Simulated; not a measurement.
A nudged elastic band was laid between two geometries of BFH$_{6}$N$_{2}$Si (11 atoms, charge 0, multiplicity 1).

These are results of an electronic-structure code, RKS PBE-D4/def2-SVP, not measurements.

```yaml
movable_images: 9
climbing_image: yes
spring: 5.0 eV/Å²
optimiser: quadratic models (default)
start_path: through a guess of the saddle point
force_threshold: 0.05 eV/Å
iteration_limit: 60
end_points: relaxed
```

First end point:

```xyz
11
Properties=species:S:1:pos:R:3
N -0.778 1.468 1.496
B -0.707 0.455 0.516
N 0.540 -0.087 0.033
Si 0.698 -1.256 -1.240
F 0.920 -0.545 -2.706
H 0.029 1.916 1.930
H -1.670 1.827 1.831
H -1.747 0.008 0.065
H 1.411 0.300 0.413
H -0.558 -2.062 -1.321
H 1.929 -2.079 -0.998
```

Last end point:

```xyz
11
Properties=species:S:1:pos:R:3
N -1.339 0.928 0.792
B 0.044 0.786 1.025
N 0.907 -0.061 0.227
Si 0.531 -1.068 -1.132
F 0.697 -0.283 -2.566
H -1.864 0.459 0.053
H -1.919 1.516 1.386
H 0.537 1.408 1.951
H 1.893 -0.026 0.497
H -0.905 -1.490 -1.040
H 1.482 -2.225 -1.173
```

Question: Which bonds break or form, and what moves?

Answer: No bond is made or broken. The dihedral N1–B2–N3–H9 goes from -1 to 178°.

Question: Give the energies along the band, and the barrier.

Answer: The run converged. The highest image is number 5 of 0 to 10, 47.7 kJ/mol above the first end and 45.2 kJ/mol above the last; the last end lies 2.6 kJ/mol above the first. A vibrational analysis at the climbing image gives one clearly imaginary mode, 344i cm⁻¹: a first-order saddle point.

```
image  path coordinate (Å)  energy (kJ/mol)  dihedral N1–B2–N3–H9 (°)
    0                 0.00              0.0                        -1
    1                 0.63              2.9                         5
    2                 1.25             11.3                        13
    3                 1.88             23.8                        24
    4                 2.51             38.5                        44
    5                 3.13             47.7                        79
    6                 3.98             30.0                       134
    7                 4.82              9.7                       160
    8                 5.66              4.3                       172
    9                 6.51              3.8                       173
   10                 7.35              2.6                       178
```

Question: What is the geometry of the highest image?

Answer: 
```xyz
11
Properties=species:S:1:pos:R:3
N -0.867 1.560 0.779
B -0.566 0.220 1.047
N 0.603 -0.429 0.413
Si 0.651 -1.129 -1.159
F 0.765 -0.005 -2.362
H -0.319 2.121 0.122
H -1.657 2.052 1.196
H -1.300 -0.383 1.819
H 1.508 -0.215 0.843
H -0.631 -1.862 -1.404
H 1.878 -1.984 -1.274
```

Question: What are the harmonic wavenumbers there?

Answer: 344i, 52, 124, 230, 287, 424, 573, 594, 650, 759, 787, 824, 882, 892, 907, 938, 1041, 1119, 1176, 1354, 1542, 2179, 2198, 2502, 3492, 3510, 3607 cm⁻¹.

Run time: 3.6 min on 2 threads of Arm Neoverse V1, with other jobs on the host, peak memory 0.14 GiB.
